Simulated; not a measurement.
Consider the formal exchange of groups at a Ga–H bond: `[GaH2][I]` + `OC/C(F)=C/Cl` → `[F][GaH][I]` + `OC/C=C/Cl`.

Calculated with an electronic-structure code (gas phase, PBE0-D4/def2-TZVP geometries, no zero-point term in ΔE). CCSD(T)/CBS is the MP2 limit (def2-TZVPP, def2-QZVPP) plus CCSD(T) − MP2 in def2-TZVPP, frozen cores. Double bonds are as drawn, so ΔE can hold a change between cis and trans. Functionals use def2-TZVPP. B3LYP here is the variant with VWN-RPA as its local correlation; programs differ in this. def2 core potentials past Kr. For Ga, I outer-core shells are correlated without core-valence functions, which leaves a few kJ/mol of doubt a bond. Scalar relativity is left out up to krypton. Each species was taken in one conformer, which may not be the lowest.

(1) Is it downhill or uphill in electronic energy at CCSD(T)/CBS, and by how much? (Best estimate.)

(2) What do these levels give: PBE-D4, r2SCAN-D4, PBE0, B3LYP, CCSD(T)/def2-TZVPP, MP2/def2-QZVPP? (Estimate.)

Largest T1 diagnostic among the species: 0.012.

Answers

(1) The calculation gave: Downhill: ΔE = -1.76 eV.

(2) The program gave: PBE-D4 -1.60, r2SCAN-D4 -1.66, PBE0 -1.61, B3LYP -1.68, CCSD(T)/def2-TZVPP -1.74, MP2/def2-QZVPP -1.86 eV.

Wall-clock times of runs on species here (4 to 10 atoms): PBE-D4/def2-TZVPP single point (4 runs), 1.4 to 2.7 s each; CCSD(T)/def2-TZVPP single point (4 runs), 11 s to 4.1 min each. They ran on 2 to 4 threads of Arm Neoverse V1 (where recorded). Some hosts were shared with other jobs. The program was a development build.
